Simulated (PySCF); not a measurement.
Magnetic shielding above rings: a mixed set.

Probes without a nucleus sit at each ring's centroid and 1 Å off its mean plane on both sides; NICS is minus the shielding there, NICSzz its component along the normal. Level: GIAO PBE0/pcSseg-1 (PySCF, non-relativistic, gas phase) on the GFN2-xTB geometries, one conformer each. Atom numbers follow the mapped SMILES.

Task: Order these rings by mean NICS(1)zz, lowest (most negative) first (ppm).
A. ring C4–C5–C6–C7 in `[O:1]=[P@@H:2]([PH2:3])[CH:4]1[CH2:5][CH2:6][CH2:7]1`
B. ring C2–C3–P4 in `[CH3:1][C:2]1=[CH:3][P@@:4]1(=[O:5])[CH2:6][P:7]([CH3:8])[CH3:9]`
C. ring C2–C3–C4–C5–C10–C11 in `[F:1][c:2]1[cH:3][cH:4][c:5]([PH+:6]2[CH2:7][CH2:8][CH2:9]2)[cH:10][cH:11]1` (charge +1)
D. ring C2–N3–N4–C5–N6 in `[SiH3:1][c:2]1[n:3][n:4][cH:5][nH:6]1`
E. ring P2–C3–C4–O5–C6–C7 in `[PH2:1][P:2]1[CH2:3][CH2:4][O:5][CH2:6][CH2:7]1`
F. ring C2–C3–C4–C5–C6–C7 in `[NH3+:1][c:2]1[cH:3][cH:4][cH:5][cH:6][cH:7]1` (charge +1)
G. ring C3–P4–C5–O6–C7 in `[CH3:1][S:2][c:3]1[p:4][cH:5][o:6][c:7]1[CH3:8]`

Result: D (-33.8), F (-29.3), C (-26.0), G (-24.3), B (-10.7), A (0.5), E (3.4).

```csv
SMILES,ring,NICS(0),NICS(1),NICS(1)zz,HOMA,rms pucker (Å),ring atoms with four or more neighbours
[SiH3]c1nnc[nH]1,5-membered ring with 3 N; formal bonds all aromatic,-12.6,-12.4,-33.8,0.90,0.00,0
[NH3+]c1ccccc1,6-membered carbocycle; formal bonds all aromatic,-9.9,-11.6,-29.3,1.00,0.00,0
Fc1ccc([PH+]2CCC2)cc1,6-membered carbocycle; formal bonds all aromatic,-9.3,-10.9,-26.0,0.99,0.00,0
CSc1pcoc1C,5-membered ring with O and P; formal bonds all aromatic,-11.2,-10.7,-24.3,0.48,0.00,0
CC1=C[P@@]1(=O)CP(C)C,"3-membered ring with P; formal bonds 1 double, 2 single",-15.3,-8.2,-10.7,–,0.00,1
O=[P@@H](P)C1CCC1,4-membered carbocycle; formal bonds all single,0.4,-0.8,0.5,–,0.07,4
PP1CCOCC1,6-membered ring with O and P; formal bonds all single,-2.6,-2.1,3.4,–,0.28,4
```

NICS(0) gives another order. The isotropic NICS(1) gives another order. Over the 4 rings with a HOMA value its correlation coefficient with NICS(1)zz is -0.51. HOMA uses Krygowski's 1993 parameters; it is left out where a ring has a four-coordinate atom, a triple bond, no multiple bond or a kind of bond without parameters. NICS(1) and NICS(1)zz are means over the two faces.

Cost: 7 timed runs behind this (PBE0/pcSseg-1 NMR shielding; inputs of 11 to 22 atoms) took 19 to 88 s of wall time each (median 37 s), on one thread of Arm Neoverse N1 or Arm Neoverse V1 (where recorded). Some hosts were shared with other jobs.
